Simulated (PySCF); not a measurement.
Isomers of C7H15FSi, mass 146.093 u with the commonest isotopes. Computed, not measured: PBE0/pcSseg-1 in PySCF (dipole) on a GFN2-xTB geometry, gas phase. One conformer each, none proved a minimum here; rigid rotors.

Question: Order these by rotational constant B, smallest first.
A. `[CH3:1][CH2:2][C@@H:3]1[CH2:4][CH2:5][SiH2:6][CH2:7][C@H:8]1[F:9]` with C1–C2–C3–C4 -170°, C2–C3–C4–C5 -61°, C3–C4–C5–Si6 -57°, C4–C5–Si6–C7 43°, C5–Si6–C7–C8 -42°
B. `[CH3:1][CH2:2]/[C:3](=[CH:4]/[CH2:5][SiH3:6])[CH2:7][CH2:8][F:9]` with C1–C2–C3–C4 97°, C3–C4–C5–Si6 -110°, C2–C3–C7–C8 -94°, C3–C7–C8–F9 179°
C. `[CH3:1][CH2:2][C@@H:3]1[CH2:4][CH2:5][SiH2:6][CH2:7][C@@H:8]1[F:9]` with C1–C2–C3–C4 -162°, C2–C3–C4–C5 169°, C3–C4–C5–Si6 58°, C4–C5–Si6–C7 -45°, C5–Si6–C7–C8 45°

Answer: B (836.7 MHz), C (929.2 MHz), A (1072 MHz).

Question: Order these by rotational constant C, smallest first.
A. `[CH3:1][CH2:2][C@@H:3]1[CH2:4][CH2:5][SiH2:6][C@@H:7]([F:8])[CH2:9]1` with C1–C2–C3–C4 -168°, C2–C3–C4–C5 166°, C3–C4–C5–Si6 59°, C4–C5–Si6–C7 -43°, C5–Si6–C7–F8 -79°
B. `[CH3:1][CH2:2]/[C:3](=[CH:4]/[CH2:5][SiH3:6])[CH2:7][CH2:8][F:9]` with C1–C2–C3–C4 97°, C3–C4–C5–Si6 -110°, C2–C3–C7–C8 -94°, C3–C7–C8–F9 179°
C. `[CH3:1][CH2:2][C@@H:3]1[CH2:4][CH2:5][SiH2:6][CH2:7][C@H:8]1[F:9]` with C1–C2–C3–C4 -170°, C2–C3–C4–C5 -61°, C3–C4–C5–Si6 -57°, C4–C5–Si6–C7 43°, C5–Si6–C7–C8 -42°
D. `[CH3:1][CH2:2][C@@H:3]1[CH2:4][CH2:5][SiH2:6][CH2:7][C@@H:8]1[F:9]` with C1–C2–C3–C4 -162°, C2–C3–C4–C5 169°, C3–C4–C5–Si6 58°, C4–C5–Si6–C7 -45°, C5–Si6–C7–C8 45°

Answer: B (548.3 MHz), A (739.7 MHz), D (801.1 MHz), C (946.8 MHz).

Question: Order these by out-of-plane moment Σ m c² = (Ia + Ib − Ic)/2, largest first.
A. `[CH3:1][CH2:2][C@@H:3]1[CH2:4][CH2:5][SiH2:6][CH2:7][C@@H:8]1[F:9]` with C1–C2–C3–C4 -162°, C2–C3–C4–C5 169°, C3–C4–C5–Si6 58°, C4–C5–Si6–C7 -45°, C5–Si6–C7–C8 45°
B. `[CH3:1][CH2:2][C@@H:3]1[CH2:4][CH2:5][SiH2:6][C@@H:7]([F:8])[CH2:9]1` with C1–C2–C3–C4 -168°, C2–C3–C4–C5 166°, C3–C4–C5–Si6 59°, C4–C5–Si6–C7 -43°, C5–Si6–C7–F8 -79°
C. `[CH3:1][CH2:2][C@@H:3]1[CH2:4][CH2:5][SiH2:6][CH2:7][C@H:8]1[F:9]` with C1–C2–C3–C4 -170°, C2–C3–C4–C5 -61°, C3–C4–C5–Si6 -57°, C4–C5–Si6–C7 43°, C5–Si6–C7–C8 -42°
D. `[CH3:1][CH2:2]/[C:3](=[CH:4]/[CH2:5][SiH3:6])[CH2:7][CH2:8][F:9]` with C1–C2–C3–C4 97°, C3–C4–C5–Si6 -110°, C2–C3–C7–C8 -94°, C3–C7–C8–F9 179°

Answer: C (111.31 u·Å²), A (67.16 u·Å²), B (47.32 u·Å²), D (44.37 u·Å²).

```
                      SMILES  point group  Ia (u·Å²)  Ib (u·Å²)  Ic (u·Å²)      κ  μa (D)  μb (D)  μc (D)
   CC[C@@H]1CC[SiH2]C[C@H]1F           C1     284.77     471.63     533.77  -0.70    1.32    1.16    0.90
         CC/C(=C/C[SiH3])CCF           C1     406.47     603.98     921.71  -0.17    0.17    1.88    0.20
  CC[C@@H]1CC[SiH2]C[C@@H]1F           C1     221.25     543.90     630.83  -0.83    0.62    0.73    1.49
CC[C@@H]1CC[SiH2][C@@H](F)C1           C1     241.68     536.15     683.19  -0.70    0.46    1.22    1.08
```

Time and hardware: 4 timed runs behind this (PBE0/pcSseg-1 NMR shielding; inputs of 24 atoms) took 48 s to 2.5 min of wall time each, on one thread of various Arm Neoverse and Intel Xeon processors. The hosts were shared with other jobs, which can slow a run.
